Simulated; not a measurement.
Gas-phase electronic energies from the program, PBE0-D4/def2-TZVP geometries. CCSD(T)/CBS is the MP2 limit (def2-TZVPP, def2-QZVPP) plus CCSD(T) − MP2 in def2-TZVPP, frozen cores. DFT in def2-TZVPP. def2 core potentials past Kr. For Sb outer-core shells are correlated without core-valence functions, which leaves a few kJ/mol of doubt a bond.

Consider the redistribution: `[BH2][SbH][SiH3]` + `FB1CC1` → `[F][SbH][SiH3]` + `BB1CC1`.

CCSD(T)/CBS gives +95.4 kJ/mol.

Problem. Another level gave +108.4 kJ/mol. Which?
A. CCSD(T)/def2-TZVPP
B. BHLYP-D4/def2-TZVPP
C. r2SCANh/def2-TZVPP
D. r2SCAN-D4/def2-TZVPP

Solution. A. CCSD(T)/def2-TZVPP 108.4, r2SCANh 84.9, r2SCAN-D4 78.9, BHLYP-D4 92.3 kJ/mol.

Largest T1 diagnostic among the species: 0.015.

At CCSD(T), def2-SVP lies +34.2 kJ/mol from the extrapolated value and def2-TZVPP +13.0 kJ/mol. The D4 term adds +3.3 kJ/mol with B3LYP and +1.7 kJ/mol with PBE0; it sums over pairs of atoms, weighted by their polarisabilities, and B3LYP, whose exchange is more repulsive, gets the larger term.

B3LYP here is the variant with VWN-RPA as its local correlation; programs differ in this.

CCSD(T)/CBS has its own doubt, a few kJ/mol and more with outer-core shells, so smaller differences from it don't rank the levels.

Wall times of runs on species here (7 to 10 atoms): PBE0-D4/def2-TZVPP single point (4 runs), 1.4 to 3.5 s each; PBE0-D4/def2-TZVP vibrational analysis (4 runs), 48 s to 2.6 min each. They ran on 2 to 4 threads of various AMD EPYC and Arm Neoverse processors. The hosts were shared, so the times are rough. The program was a development build.
